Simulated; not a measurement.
Total energies of C18 (started as a model of: cyclo[18]carbon) from the program at PBE0-D4/def2-SVP, gas phase (1 Eh = 27.2114 eV = 2625.5 kJ/mol). The reference geometry is relaxed at PBE-D4/def2-SVP.

Cartesian coordinates in Å:
```
C -1.4429 1.7670 -2.9344
C -2.3081 0.8059 -2.8413
C -2.8587 -0.2667 -2.3636
C -3.1093 -1.3093 -1.6346
C -2.9373 -2.1756 -0.6850
C -2.4545 -2.8107 0.3369
C -1.6405 -3.0666 1.3133
C -0.6525 -2.9968 2.1499
C 0.4230 -2.5227 2.6977
C 1.4556 -1.7823 2.9566
C 2.2907 -0.7999 2.8183
C 2.8835 0.2665 2.3797
C 3.0862 1.2973 1.6197
C 2.9613 2.1922 0.6897
C 2.4352 2.7891 -0.3342
C 1.6521 3.0924 -1.3222
C 0.6446 2.9758 -2.1301
C -0.4284 2.5446 -2.7165
```

```csv
state,geometry,energy (Eh)
charge 0 singlet,reference,-684.03714
charge 1 doublet,reference,-683.73977
charge -1 doublet,reference,-684.12173
charge -1 doublet,relaxed at PBE-D4/def2-SVP,-684.13050
free C atom (triplet),–,-37.76066
```

(1) Work out the vertical ionisation energy to the doublet.

(2) Work out the vertical electron affinity, to the doublet.

(3) Give the fundamental gap IE − EA, the Mulliken electronegativity (IE + EA)/2 and the hardness (IE − EA)/2.

(4) How much does the charge -1 doublet relax, and what is the adiabatic electron affinity?

(5) What is the binding energy per atom against free atoms?

(1) E(charge 1 doublet) − E(charge 0 singlet) = -683.73977 − (-684.03714) = 0.29737 Eh = 8.09 eV. For comparison, −ε of the highest occupied level is 6.80 eV at this level, 1.29 eV less.

(2) E(charge 0 singlet) − E(charge -1 doublet) = -684.03714 − (-684.12173) = 0.08459 Eh = 2.30 eV. The basis lacks diffuse functions, which makes affinities too small.

(3) From the values in Eh: IE − EA = 0.29737 − 0.08459 = 0.21278 Eh = 5.79 eV; (IE + EA)/2 = 5.20 eV; (IE − EA)/2 = 2.90 eV. The HOMO–LUMO gap of the same run is 3.24 eV, 2.55 eV smaller than the fundamental gap.

(4) Relaxation: -684.12173 − (-684.13050) = 0.00877 Eh = 0.24 eV. Adiabatic electron affinity: 0.09336 Eh = 2.54 eV, without zero-point energy. 

(5) Atoms: 18 × (-37.76066) = -679.69188 Eh. Binding: -679.69188 − (-684.03714) = 4.34526 Eh = 118.24 eV, or 6.57 eV for each of 18 atoms (no zero-point energy, no counterpoise term).

Run times: 4 timed runs behind this (PBE0-D4/def2-SVP single point; inputs of 18 atoms) took 7.5 s to 3.4 min of wall time each, on 4 threads of Arm Neoverse V2. Launch command: `dft run in.yaml --threads 4 --pin off --events-out ev --progress --plain --max-ram 6963MiB`. The hosts were shared, and the program was a development build.
